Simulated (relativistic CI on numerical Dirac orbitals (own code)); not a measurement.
**Radial parameters of Fr LXXXIV**

These numbers are calculated, not measured: Dirac-Coulomb-Breit CI, KLI orbitals optimised for each configuration, model QED (radiative potential, 1s self-energy scaled to tabulated hydrogen-like ionisation energies), unscaled Slater integrals (own radial code, finite nucleus).

Slater integrals F^k, G^k are unscaled and averaged over j, outside the closed core 1s2; ζ comes from projecting the Hamiltonian with its Breit term on Σ l·s of the shell.

- 2s2p: G^1(2s,2p) = 1.884e+06, ζ(2p) = 1.6977e+07 cm⁻¹; <r>(2s) = 0.05916, <r^2>(2s) = 0.004196, <r>(2p) = 0.05367, <r^2>(2p) = 0.003538 (bohr units).
- 2p²: F^2(2p,2p) = 1.7248e+06, ζ(2p) = 1.6953e+07 cm⁻¹; <r>(2p) = 0.05371, <r^2>(2p) = 0.003543 (bohr units).
- 2p3s: ζ(2p) = 1.7117e+07, G^1(2p,3s) = 195950 cm⁻¹; <r>(2p) = 0.05356, <r^2>(2p) = 0.003524, <r>(3s) = 0.14, <r^2>(3s) = 0.02251 (bohr units).

Averages of the first 10 configurations, taken without configuration mixing, which lowers the lowest level and can move excited configurations by several eV; other configurations of the list can lie among them:

| Configuration | Parity | States | Average energy above the lowest level (eV) |
| --- | --- | --- | --- |
| 2s² | even | 1 | 11.9 |
| 2s2p | odd | 12 | 2371.5 |
| 2p² | even | 15 | 4809.7 |
| 2p3s | odd | 12 | 18555.9 |
| 2p3p | even | 36 | 19264.7 |
| 2s3s | even | 4 | 16158.9 |
| 2s3p | odd | 12 | 16876.3 |
| 2s3d | even | 20 | 17373.3 |
| 2s4s | even | 4 | 21630.9 |
| 2s4p | odd | 12 | 21927.9 |

Run time: the calculation behind this took 0.6 s of wall time on one thread (processor not recorded).
